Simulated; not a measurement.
CdMe(SeMe) (C₂H₆CdSe) was relaxed with PBE-D4 (def2-SVP) in these states: charge +1 doublet, neutral singlet. The geometries follow in no particular order.

In the def2 sets Cd takes a core potential; there is no spin–orbit coupling.

A:

```tsv
atom	x (Å)	y (Å)	z (Å)
Cd1	-0.5853	0.2461	-0.8160
C2	-0.0035	1.6898	-2.2461
H3	0.9037	1.3135	-2.7538
H4	0.2009	2.6335	-1.7075
H5	-0.8407	1.8084	-2.9585
Se6	-1.3330	-1.5717	1.0107
C7	0.2014	-1.5394	2.2047
H8	1.1189	-1.7907	1.6333
H9	0.0235	-2.2731	3.0112
H10	0.3141	-0.5164	2.6220
```

B:

Cartesian coordinates in Å:
```
Cd 0.362 -0.905 -0.098
C 2.472 -1.122 0.047
H 2.816 -0.824 1.057
H 2.972 -0.485 -0.709
H 2.753 -2.178 -0.131
Se -2.111 -0.685 -0.274
C -2.270 1.277 -0.008
H -1.892 1.584 0.984
H -3.352 1.502 -0.062
H -1.750 1.837 -0.806
```

**Question.** Judge from the bond lengths which geometry belongs to which state (an estimate).

**Answer.** A is the charge +1 doublet (Cd1–Se6 2.683 Å, Se6–C7 1.944 Å, Cd1–C2 2.114 Å); B is the neutral singlet (Cd1–Se6 2.490 Å, Se6–C7 1.986 Å, Cd1–C2 2.126 Å).

Time and hardware: of two timed runs behind this (PBE-D4/def2-SVP relaxation; inputs of 10 atoms), the shorter took 23 s of wall time and the longer 24 s, on 4 threads of Intel Xeon at 2.5 GHz. The hosts were shared, so the times are rough. The program was a development build.
